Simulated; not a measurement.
`C[SiH2]N[SiH2]F` → `C[SiH](F)[SiH2]N`  (isomerisation)

Computed with an electronic-structure code on PBE0-D4/def2-TZVP structures; ΔE is electronic, products minus reactants. CBS: MP2 limit from def2 TZ/QZ plus the TZ coupled-cluster correction, frozen cores. DFT in def2-TZVPP. One conformer a species, not always the lowest.

`C[SiH2]N[SiH2]F`:

Z-matrix (Å, degrees):
```
C
Si 1 1.864
H 1 1.093 2 110.6
H 1 1.092 2 110.8 3 120.2
H 1 1.093 2 111.1 3 -119.6
N 2 1.738 1 112.9 3 -179.7
H 2 1.489 1 109.0 3 58.6
H 2 1.486 1 110.6 3 -61.7
Si 6 1.704 2 128.1 1 105.5
H 6 1.011 2 115.9 1 -66.1
F 9 1.604 6 112.6 2 -84.8
H 9 1.481 6 109.4 2 157.8
H 9 1.478 6 109.2 2 32.9
```

`C[SiH](F)[SiH2]N`:

Cartesian coordinates in Å:
```
C 1.649 0.314 1.024
Si 0.744 0.902 -0.497
F 1.772 0.899 -1.739
Si -1.088 -0.475 -1.014
N -1.924 -0.770 0.471
H 2.001 -0.714 0.909
H 0.985 0.357 1.892
H 2.512 0.951 1.231
H 0.315 2.314 -0.301
H -2.050 0.210 -1.920
H -0.607 -1.695 -1.737
H -2.877 -1.096 0.441
H -1.433 -1.198 1.240
```

CCSD(T)/CBS gives +22.9 kcal/mol.

Q: Another level gave +23.1 kcal/mol. Which?
A. PBE0-D4/def2-TZVPP
B. r2SCAN-D4/def2-TZVPP
C. MP2/def2-TZVPP
D. B2PLYP/def2-TZVPP

A: D. B2PLYP 23.1, r2SCAN-D4 21.2, MP2/def2-TZVPP 25.0, PBE0-D4 19.3 kcal/mol.

Largest T1 diagnostic among the species: 0.011.

In def2-TZVPP, CCSD(T) changes the Hartree–Fock value by −2.6 kcal/mol (the triples alone add −0.3 kcal/mol) and MP2 changes it by −0.8 kcal/mol. From PBE to PBE0 (25 % exact exchange), in def2-TZVPP and without D4, ΔE moves by +1.7 kcal/mol.

CCSD(T)/CBS has its own doubt, a few kJ/mol and more with outer-core shells, so smaller differences from it don't rank the levels.

Wall-clock times of runs on species here (13 atoms): PBE0-D4/def2-TZVPP single point (2 runs), 3.8 to 3.9 s each; r2SCAN-D4/def2-TZVPP single point (2 runs), 6 to 6.5 s each; PBE0-D4/def2-TZVP relaxation (2 runs), 47 to 53 s each; PBE0-D4/def2-TZVP vibrational analysis, 3.1 min; CCSD(T)/def2-TZVPP single point (2 runs), 4.4 to 4.8 min each. They ran on 4 threads of Arm Neoverse V1 (where recorded). Some hosts were shared, so the times are rough. The program was a development build.
